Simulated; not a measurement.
Forces on Eu(CH2SiH3)3 (C₃H₁₅EuSi₃) at its PBE0-D4/def2-SVP geometry. Total charge 0; septet.

In the def2 sets Eu takes a core potential; there is no spin–orbit coupling. With an open 4f shell the SCF may have ended on a state above the lowest. At r2SCAN-D4/def2-TZVP, PBE0-D4/def2-TZVP the charge 0 septet is spin-contaminated (final ⟨S²⟩ up to 12.59, 12.00 for a pure state). No other spin state of charge 0 was run. The geometry of the septet was relaxed on an unsound state (⟨S²⟩ 12.62, where a pure state has 12.00).

r2SCAN-D4/def2-TZVP, largest force 0.33 eV/Å:

```xyz
22
positions Å, forces eV/Å
Eu    0.521   -0.175   -0.274   -0.205    0.028    0.147
C    -1.128   -0.303    1.601   -0.003    0.012    0.072
Si   -2.200    0.962    0.833   -0.019   -0.013   -0.034
H    -1.651   -1.247    1.823    0.168    0.273   -0.059
H    -0.604    0.057    2.504   -0.147   -0.115   -0.229
H    -1.446    1.434   -0.446   -0.017   -0.091    0.109
H    -3.491    0.452    0.267    0.161    0.056    0.073
H    -2.447    2.270    1.526    0.050   -0.162   -0.082
C    -0.239   -2.392   -1.239   -0.028   -0.048   -0.015
Si    0.718   -3.351   -0.001   -0.091    0.036   -0.165
H    -1.334   -2.392   -1.131    0.293   -0.029   -0.057
H     0.073   -2.479   -2.292   -0.104   -0.008    0.280
H     1.618   -2.331    0.721   -0.073   -0.019   -0.048
H    -0.077   -3.987    1.090    0.091    0.073   -0.096
H     1.701   -4.329   -0.564   -0.083    0.109    0.072
C     1.569    2.035    0.396    0.042    0.079    0.040
Si    1.302    2.775   -1.263    0.053   -0.045    0.116
H     0.946    2.419    1.217    0.196   -0.088   -0.212
H     2.615    1.897    0.715   -0.283    0.069   -0.077
H     0.691    1.658   -2.134    0.036    0.054    0.096
H     0.313    3.890   -1.348    0.096   -0.124    0.000
H     2.552    3.135   -2.002   -0.133   -0.046    0.067
```

PBE0-D4/def2-TZVP, largest force 0.34 eV/Å:

```
Eu -0.131 0.017 0.090
C -0.061 0.011 0.136
Si 0.034 -0.051 -0.004
H 0.161 0.294 -0.066
H -0.167 -0.109 -0.246
H -0.033 -0.064 0.099
H 0.145 0.053 0.066
H 0.040 -0.154 -0.074
C -0.062 -0.053 -0.057
Si -0.053 0.045 -0.109
H 0.319 -0.020 -0.044
H -0.096 0.000 0.305
H -0.078 -0.050 -0.055
H 0.076 0.066 -0.100
H -0.087 0.098 0.056
C 0.058 0.088 0.079
Si 0.028 -0.048 0.092
H 0.194 -0.103 -0.240
H -0.302 0.062 -0.097
H 0.040 0.075 0.091
H 0.094 -0.115 0.009
H -0.120 -0.041 0.070
```

Wall times with 22 atoms in the input: r2SCAN-D4/def2-TZVP single point, 47 s; PBE0-D4/def2-TZVP single point, 51 s. They ran on 4 threads of Arm Neoverse V2. Launch command: `dft run in.yaml --threads 4 --pin off --events-out ev --progress --plain --max-ram 6963MiB`. Each time covers all that its run computed. The hosts were shared, and the program was a development build.
